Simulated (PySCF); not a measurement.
Species: FeCp(CO)2(vinyl), C9H8FeO2 (singlet state).
Geometry (PBE0-D3(BJ)/def2-SVP, Å), atoms numbered from 1 in this order:
```
atom  x, y, z in Å
Fe1    0.235    0.342   -0.197
C2    -0.782    0.517    1.630
C3     0.197    1.558    1.516
C4     1.466    0.951    1.387
C5     1.287   -0.471    1.422
C6    -0.100   -0.724    1.584
H7    -1.857    0.652    1.734
H8    -0.005    2.628    1.513
H9     2.415    1.472    1.267
H10    2.073   -1.220    1.346
H11   -0.572   -1.704    1.612
C12    1.489    0.336   -1.414
O13    2.315    0.321   -2.206
C14   -0.841    1.332   -1.151
O15   -1.557    1.985   -1.760
C16   -0.455   -1.260   -1.101
C17   -1.556   -1.453   -1.834
H18    0.179   -2.146   -0.935
H19   -2.263   -0.655   -2.086
H20   -1.807   -2.447   -2.225
```

Theory: PBE0-D3(BJ)/def2-SVP geometry optimisation, gas phase (PySCF 2.14.0).

Masses are those of the commonest isotopes; rigid-rotor values at the optimised geometry. The values belong to one conformer.

Q: What are A, B and C (MHz)?

A: Ia = 449.82, Ib = 579.56, Ic = 638.04 u·Å²; 505379 MHz·u·Å²/I gives A = 1124, B = 872.0, C = 792.1 MHz.

Q: Classify the top.

A: An asymmetric top; Ray's κ = -0.518.

Q: Is it planar, by Δ = Ic − Ia − Ib?

A: Not planar: Δ = Ic − Ia − Ib = -391.34 u·Å². For a rigid frame Δ = −2 Σ m c², so Σ m c² = 195.67 u·Å² lies off the ab plane: 27.15 from hydrogen and 168.52 from heavier atoms. The atom farthest from that plane is 2.68 Å away.

Q: Give the other two planar moments, Paa and Pbb, and the rms extents of the mass along the axes.

A: Paa = Σ m a² = (Ib + Ic − Ia)/2 = 383.89 and Pbb = Σ m b² = (Ia + Ic − Ib)/2 = 254.15 u·Å². With the mass M = 203.99 u, the rms extents √(P/M) along a, b and c are 1.37, 1.12, 0.98 Å.

Q: List the rotational levels J(Ka,Kc) to J = 4 (MHz).

A: Above 0(0,0):
J = 1: 1(0,1) 1664, 1(1,1) 1916, 1(1,0) 1996
J = 2: 2(0,2) 4976, 2(1,2) 5164, 2(1,1) 5404, 2(2,1) 6158, 2(2,0) 6174
J = 3: 3(0,3) 9907, 3(1,3) 10027, 3(1,2) 10504, 3(2,2) 11150, 3(2,1) 11227, 3(3,1) 12617, 3(3,0) 12619
J = 4: 4(0,4) 16431, 4(1,4) 16496, 4(1,3) 17281, 4(2,3) 17794, 4(2,2) 18004, 4(3,2) 19300, 4(3,1) 19315, 4(4,1) 21317, 4(4,0) 21317
The levels of one J sum to (2J + 1)J(J + 1)(A + B + C)/3.

Q: Which types of transition are allowed, and where do some lines up to J = 2 fall?

A: The dipole components are |μa| = 3.04 D, |μb| = 0.18 D, |μc| = 0.25 D. The squared components, which scale the intensities, stand as 1.00 : 0.00 : 0.01 (a : b : c). Some lines, for components of 0.1 D or more:

```
type  branch         J(Ka,Kc)   MHz  lower level (cm⁻¹)
   b       Q  1(1,0) ← 1(0,1)   331               0.056
   b       Q  2(1,1) ← 2(0,2)   428               0.166
   c       Q  2(2,1) ← 2(1,1)   755               0.180
   b       Q  2(2,0) ← 2(1,1)   771               0.180
   b       Q  2(2,1) ← 2(1,2)   994               0.172
   a       R  1(0,1) ← 0(0,0)  1664               0.000
   b       R  1(1,1) ← 0(0,0)  1916               0.000
   c       R  1(1,0) ← 0(0,0)  1996               0.000
   b       R  2(0,2) ← 1(1,1)  3060               0.064
   a       R  2(1,2) ← 1(1,1)  3248               0.064
   a       R  2(0,2) ← 1(0,1)  3312               0.056
   a       R  2(1,1) ← 1(1,0)  3408               0.067
   b       R  2(1,2) ← 1(0,1)  3500               0.056
   c       R  2(1,1) ← 1(0,1)  3740               0.056
   b       R  2(2,1) ← 1(1,0)  4163               0.067
   c       R  2(2,0) ← 1(1,0)  4179               0.067
   c       R  2(2,1) ← 1(1,1)  4243               0.064
   b       R  2(2,0) ← 1(1,1)  4259               0.064
```

Q: Estimate the classical rotational partition function at 25 K, 298.15 K and 500 K.

A: Point group C1, symmetry number σ = 1; q = (√π/σ)·√((kT/h)³/(ABC)), k/h = 20836.6 MHz/K: 23900 at 25 K, 985000 at 298.15 K, 2140000 at 500 K.

Not checked by PBE0-D3(BJ)/def2-SVP frequencies. Zero-point vibration and centrifugal distortion are left out.

The run took 18 min on Arm Neoverse V1, one thread, no GPU (shared host), and the process peaked at 1.2 GiB of memory. That covers the optimisation of the geometry.
